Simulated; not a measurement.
Two isomers of CH7NSiZn: A = `N[CH]([SiH3])[ZnH]`, B = `C[SiH2][Zn][NH2]`.

Gas-phase electronic energies from the program, PBE0-D4/def2-TZVP geometries. CCSD(T)/CBS adds triple-zeta CCSD(T) − MP2 to the extrapolated MP2 energy (def2 sets, frozen cores). Functionals use def2-TZVPP. B3LYP here is the variant with VWN-RPA as its local correlation; programs differ in this. Scalar relativity is left out up to krypton. Each species was taken in one conformer, which may not be the lowest.

A:

```xyz
11

N    -0.360   -1.000   -1.237
C     0.440   -0.207   -0.281
Si   -0.283   -0.334    1.435
Zn    0.709    1.691   -0.768
H    -1.317   -0.672   -1.276
H     0.008   -0.945   -2.178
H     1.433   -0.668   -0.203
H    -0.379   -1.732    1.942
H    -1.660    0.244    1.450
H     0.557    0.468    2.371
H     0.853    3.153   -1.253
```

B:

```xyz
11

C    -0.723   -0.187    1.988
Si   -1.093    0.426    0.244
Zn    0.645    0.038   -1.294
N     1.931   -0.229   -2.559
H    -0.546   -1.265    1.993
H     0.165    0.301    2.393
H    -1.562    0.023    2.655
H    -1.392    1.889    0.307
H    -2.351   -0.224   -0.234
H     2.729    0.383   -2.637
H     2.196   -1.155   -2.856
```

**Question.** Which isomer does CCSD(T)/CBS put lower? Give the gap. (Best estimate.)

**Answer.** The program gave: B, by 169.2 kJ/mol.

**Question.** Give E(B) − E(A) in kJ/mol with CCSD/def2-TZVPP, PBE0-D4, MP2/def2-TZVPP, PBE-D4, B3LYP-D4, CCSD(T)/def2-TZVPP, B2PLYP. (Best estimate.)

**Answer.** The program gave: CCSD/def2-TZVPP -164.1, PBE0-D4 -164.3, MP2/def2-TZVPP -166.3, PBE-D4 -161.0, B3LYP-D4 -160.8, CCSD(T)/def2-TZVPP -162.2, B2PLYP -168.2. None reverses the order clearly.

Largest T1 diagnostic: 0.014.

The D4 term adds +7.3 kJ/mol with B3LYP and +3.7 kJ/mol with PBE0; it sums over pairs of atoms, weighted by their polarisabilities, and B3LYP, whose exchange is more repulsive, gets the larger term.

Wall times of runs on species here (11 atoms): PBE-D4/def2-TZVPP single point (2 runs), 3 to 5.5 s each; PBE0-D4/def2-TZVPP single point (2 runs), 4 to 7.5 s each; B3LYP-D4/def2-TZVPP single point (2 runs), 6.5 to 12 s each; PBE0-D4/def2-TZVP relaxation (2 runs), 33 s to 2.9 min each; PBE0-D4/def2-TZVP vibrational analysis, 4.9 min. They ran on 4 threads of Arm Neoverse V1 or Intel Xeon at 2.5 GHz. The hosts were shared with other jobs. The program was a development build.
